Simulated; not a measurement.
Someone proposes this structure and relaxes it. C2H7Si (intended: SMILES [CH2][SiH2]C), positions of C1 and Si2 exchanged.

```xyz
10

C      0.2172    -0.6427    -0.3147
Si     1.6408     0.4828     0.0175
C     -1.3875     0.1996     0.2655
H      2.6359     0.1204     0.1960
H      1.5451     1.5528     0.0459
H      0.0957    -0.9257    -1.7564
H      0.4115    -1.9193     0.3879
H     -1.5446     0.0560     1.3319
H     -2.2563    -0.1959    -0.2553
H     -1.3579     1.2721     0.0818
```
Charge 0, spin multiplicity 2.

Problem. Does this structure survive relaxation with B3LYP (VWN5)/def2-TZVP, unrestricted as run, and what comes out?

Solution. After 15 energy evaluations the energy has fallen by 219.0 kcal/mol and it ends as the ethylsilyl radical, SMILES CC[SiH2], an isomer of the intended structure. No atom migrates: the exchange already set up the C–C–Si skeleton, and the stretched and compressed bonds relax to normal lengths. Against the start: Newly counted as bonds: C1–C3 (1.90 → 1.53 Å), C1–H6 (1.47 → 1.10 Å), C1–H7 (1.47 → 1.09 Å). The end point (C1): minimum.

Final geometry:
```xyz
10

C      0.0515    -0.5428    -0.2155
Si     1.5650     0.4096     0.4034
C     -1.2991     0.0599     0.1914
H      2.8321    -0.2335    -0.0413
H      1.5418     1.8263    -0.0571
H      0.1282    -0.5929    -1.3087
H      0.1304    -1.5751     0.1386
H     -1.4165     0.0796     1.2772
H     -2.1304    -0.5175    -0.2202
H     -1.4032     1.0865    -0.1676
```

Another start of this set ends 2.06 kcal/mol lower at this level (the intended structure, SMILES [CH2][SiH2]C; C1). At the end point <S²> = 0.75. Bonds are judged by distance (1.2 times the sum of covalent radii, 1.32 for bridging hydrogen, 1.5 where pieces are held stiffly; atoms across a flat four-ring of two O, N, S or halogen bridges, and doubly bridged s-block atoms, are not joined).
